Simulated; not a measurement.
These are the eigenvalues of the occupied orbitals of an atom or ion with whole-number occupations (eV). Calculated with a radial shooting solver on a logarithmic mesh with Libxc functionals: scalar-relativistic Kohn-Sham, PBEsol, spin-polarised, spherical densities, finite nucleus; Fermi nuclear charge, rms radius of each element as measured or else 0.836 A^(1/3) + 0.57 fm.

orbital  eigenvalue
1s up     -132255.4
1s down   -132255.3
2s up     -25439.19
2s down   -25439.09
2p up     -20777.41
2p down   -20777.26
3s up     -6710.762
3s down   -6710.265
3p up     -5432.299
3p down   -5431.773
3d up     -4409.111
3d down   -4408.675
4s up     -1936.214
4s down   -1935.796
4p up     -1518.885
4p down   -1518.489
4d up     -1129.497
4d down   -1129.060
4f up     -728.7809
4f down   -728.2107
5s up     -618.2506
5s down   -616.6293
5p up     -483.5206
5p down   -481.5709
5d up     -348.6334
5d down   -346.2492
6s up     -256.8220
6s down   -252.6100
5f up     -218.5013
6p up     -212.6094

Which element is it, and in what charge state? The configuration may be excited. Open shells, if any, are filled with parallel spins first.

Answer. Z = 97, berkelium, charge +13: Bk13+ in [Hg] 5f2 6p2. The list shows which subshells hold electrons but not how many an open one holds; the 1s level, -4860.3 hartree, gives Z - s = 98.6 by -(Z - s)^2/2, which with screening and relativity narrows Z to a few neighbours, and the depths of the outer levels then fix element, charge and occupations together.

The calculation behind this took 0.33 s on one thread (processor not recorded).
